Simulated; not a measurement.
Consider the hydrogenolysis of the Se–C bond: `C=C([SeH])CN` + H₂ → H₂Se + `C=CCN`.

Isolated molecules relaxed with PBE0-D4/def2-TZVP; ΔE leaves out vibrations. CBS: MP2 limit from def2 TZ/QZ plus the TZ coupled-cluster correction, frozen cores. This one scheme is used for every species. DFT in def2-TZVPP. B3LYP here is the variant with VWN-RPA as its local correlation; programs differ in this. For Se outer-core shells are correlated without core-valence functions, which leaves a few kJ/mol of doubt a bond. Scalar relativity is left out up to krypton. One conformer a species, not always the lowest.

| level | ΔE (eV) |
| --- | --- |
| PBE-D4 | -0.32 |
| r2SCAN-D4 | -0.38 |
| PBE0-D4 | -0.41 |
| ωB97X-V | -0.48 |
| B2PLYP | -0.50 |
| r2SCAN | -0.40 |
| B3LYP | -0.59 |
| HF/CBS(def2) | -0.88 |

(1) What does CCSD(T)/CBS give? (An estimate is asked.)

Largest T1 diagnostic among the species: 0.010.

Results:

(1) Computed: -0.43 eV. The listed levels differ from it by 0.11, 0.05, 0.02, -0.05, -0.07, 0.03, -0.16, -0.45 eV.

In def2-TZVPP, CCSD(T) changes the Hartree–Fock value by +0.43 eV (the triples alone add +0.09 eV) and MP2 changes it by +0.57 eV. From PBE to PBE0 (25 % exact exchange), in def2-TZVPP and without D4, ΔE moves by −0.08 eV.

CCSD(T)/CBS has its own doubt, a few kJ/mol and more with outer-core shells, so smaller differences from it don't rank the levels.

Wall-clock times of runs on species here (2 to 12 atoms): PBE0-D4/def2-TZVPP single point (4 runs), 0.05 to 4.7 s each; CCSD(T)/def2-TZVPP single point (4 runs), 0.1 s to 7.2 min each. They ran on 2 to 4 threads of AMD EPYC 7R13 or Arm Neoverse V1 (where recorded). Some hosts were shared, and the program was a development build.
